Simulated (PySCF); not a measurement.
**Electric field gradients and quadrupole coupling constants**

C₅H₇FO₂S.
Cartesian coordinates in Å at the GFN2-xTB level; atoms count from 1:
```xyz
16
C5H7FO2S angstrom
C      1.9565   -0.2713    0.2829
C      0.4767   -0.1984    0.5806
C     -0.3927   -1.1587   -0.2157
C     -1.6996   -0.4787   -0.4932
F     -2.7028   -1.2870   -0.8674
C     -1.7993    0.8284   -0.3729
S     -0.1795    1.4520    0.0904
O      0.4852    1.9338   -1.0864
O     -0.2605    2.3358    1.2164
H      2.3443   -1.2733    0.4580
H      2.4965    0.4293    0.9150
H      2.1308    0.0071   -0.7543
H      0.2692   -0.2666    1.6478
H     -0.5702   -2.0978    0.3139
H      0.0851   -1.4002   -1.1708
H     -2.6472    1.4548   -0.5558
```

Field gradients from the PBE0/pcSseg-1 density (PySCF, non-relativistic), principal values in atomic units, ordered |Vxx| ≤ |Vyy| ≤ |Vzz|:

```tsv
atom	Vxx	Vyy	Vzz
S7	-0.1320	-0.1923	0.3243
O8	-0.5929	-0.6976	1.2905
O9	-0.5813	-0.7431	1.3244
```

Problem. Find the asymmetry η = (Vxx − Vyy)/Vzz and the couplings χ = eQV/h (234.96 MHz × Q in barn × V in au), with Q(33S) = −0.0678 b, Q(17O) = −0.0256 b.

Solution. 
```
atom      environment  nucleus     η  χzz (MHz)  χxx (MHz)  χyy (MHz)
  S7  sulfonyl sulfur      33S  0.19      -5.17       2.10       3.06
  O8  sulfonyl oxygen      17O  0.08      -7.76       3.57       4.20
  O9  sulfonyl oxygen      17O  0.12      -7.97       3.50       4.47
```

Problem. What is Vzz at O8 in SI units (1 au = 9.71736 × 10²¹ V/m²)?

Solution. 1.2905 au = 12.541 × 10²¹ V/m².

Were the hydrogens deuterons (Q(2H) = 0.00286 b), χzz would run from 197 kHz (H15) to 235 kHz (H16).

Geometry: GFN2-xTB, one conformer, isolated molecule. GFN2-xTB bond lengths can be off by several hundredths of an ångström, more for odd bonds, and the gradients follow them. With a basis this small, the couplings can be 20 % off.

The run behind these numbers computed NMR shieldings as well. On an Arm Neoverse V1 with one thread, no GPU, on a shared host, this took 33 s wall and 0.86 GiB of memory at its peak.
